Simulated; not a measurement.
Spin states of KF, started from a rough parent molecule geometry. Each multiplicity (1, 3) was relaxed separately, from its own r2SCANh/def2-TZVP geometry; that of the singlet:

```xyz
2

K     -0.5850    -0.4885    -0.7872
F      0.5850     0.4885     0.7872
```

Charge 0. Energies are electronic, without zero-point terms. Runs at multiplicity 5 are not shown (unconverged, doubtful or too high), so this orders the listed states alone. The multiplicity alone is fixed; the spatial state is the one that the search reached.

Results with frozen-core CCSD(T)/def2-TZVP (restricted for the singlet, unrestricted otherwise):

| state | ΔE (kcal/mol) | <S²> of the reference | point group | bonding | Hessian |
|---|---|---|---|---|---|
| singlet | 0.0 | 0.00 | C∞v | same bonds | minimum |
| triplet | 107.2 | 2.00 | C∞v | separated K + F (closest contact K···F 5.7 Å) | shallow minimum of a very loose contact (lowest mode 6 cm⁻¹) |

- singlet: Bond lengths (Å): K1–F2 2.219.
- triplet: Shortest distance (Å): K1···F2 5.74.

Frozen core orbitals: 6, fewer than the noble-gas cores hold.
triplet: Which piece holds the spin is not read from the run.
triplet: Distances between the pieces and their soft modes are only loosely converged.
